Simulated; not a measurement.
Species: Cf IV. Configuration: [Rn] 5f9. Calculated with a radial shooting solver on a logarithmic mesh with Libxc functionals: scalar-relativistic Kohn-Sham, SCAN, spin-polarised, spherical densities, finite nucleus; open shells are filled with parallel spins first (spin-orbit coupling, left out, can overturn this in heavy ions); meta-GGA in the generalised Kohn-Sham scheme; Fermi nuclear charge, rms radius 5.84 fm (estimated from 0.836 A^(1/3) + 0.57 fm).

Radial electron density D(r) = 4 pi r^2 rho(r):

```
   r/bohr * D(r) (the largest magnitude, 192, reaches the edge; | marks zero)
 0.001517 |             *
 0.002072 |                   *
 0.002831 |                         *
 0.003867 |                                *
 0.005283 |                                      *
 0.007218 |                                        *
 0.009782 |                                       *
  0.01336 |                                    *
  0.01826 |                                    *
  0.02494 |                                            *
  0.03407 |                                                      *
  0.04655 |                                                    *
   0.0636 |                                            *
  0.08688 |                                                 *
   0.1187 |                                                     *
   0.1609 |                                      *
   0.2198 |                                    *
   0.3002 |                                     *
   0.4102 |                   *
   0.5603 |             *
   0.7655 |          *
    1.046 |     *
    1.429 |   *
    1.952 |*
    2.645 *
    3.614 *
    4.937 *
```

D(r) has 4 maxima, at r = 0.00751, 0.0384, 0.109, 0.264 bohr, and minima at 0.0156, 0.0683, 0.190 bohr, inside which lie 1.82, 10.79, 30.27 electrons.

The calculation behind this took 0.18 s (wall time) on one thread (processor not recorded).
